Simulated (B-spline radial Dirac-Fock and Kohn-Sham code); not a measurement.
**X-ray scattering factor of Ra³⁷⁺**

System: radium as Ra³⁷⁺ in the configuration [Kr] 4d10 4f5.

These are calculated numbers from a radial B-spline solver; the model is Dirac-Fock densities. f₀ is the Fourier transform of the spherical electron density, S the Waller-Hartree incoherent function, and s = sin θ/λ. The electron scattering factor follows from the Mott-Bethe formula f_e = 0.023934 Å⁻¹·(Z − f₀)/s².

| s (Å⁻¹) | f₀ | S | f_e (Å) |
| --- | --- | --- | --- |
| 0 | 51.000 | 0.000 | – |
| 0.05 | 50.933 | 0.050 | 354.863 |
| 0.1 | 50.733 | 0.201 | 89.194 |
| 0.15 | 50.403 | 0.449 | 39.993 |
| 0.2 | 49.946 | 0.789 | 22.770 |
| 0.25 | 49.367 | 1.218 | 14.794 |
| 0.3 | 48.674 | 1.727 | 10.458 |
| 0.35 | 47.874 | 2.308 | 7.840 |
| 0.4 | 46.976 | 2.954 | 6.137 |
| 0.45 | 45.990 | 3.654 | 4.965 |
| 0.5 | 44.926 | 4.400 | 4.124 |
| 0.6 | 42.610 | 5.994 | 3.018 |
| 0.7 | 40.116 | 7.666 | 2.339 |
| 0.8 | 37.534 | 9.361 | 1.887 |
| 0.9 | 34.944 | 11.036 | 1.568 |
| 1 | 32.420 | 12.664 | 1.330 |
| 1.1 | 30.017 | 14.228 | 1.147 |
| 1.2 | 27.779 | 15.722 | 1.001 |
| 1.4 | 23.899 | 18.506 | 0.783 |
| 1.6 | 20.851 | 21.048 | 0.628 |
| 1.8 | 18.550 | 23.380 | 0.513 |
| 2 | 16.832 | 25.516 | 0.426 |
| 2.5 | 13.970 | 30.009 | 0.283 |
| 3 | 11.795 | 33.407 | 0.203 |
| 3.5 | 9.793 | 35.993 | 0.153 |
| 4 | 8.079 | 38.040 | 0.120 |
| 5 | 5.870 | 41.130 | 0.079 |
| 6 | 4.831 | 43.359 | 0.055 |

f₀ starts at the number of electrons, 51, and has fallen to half at s ≈ 1.32 Å⁻¹. The sum of ⟨r²⟩ over the electrons is 3.633 bohr². For an ion f_e diverges as s goes to zero, because of the net charge.
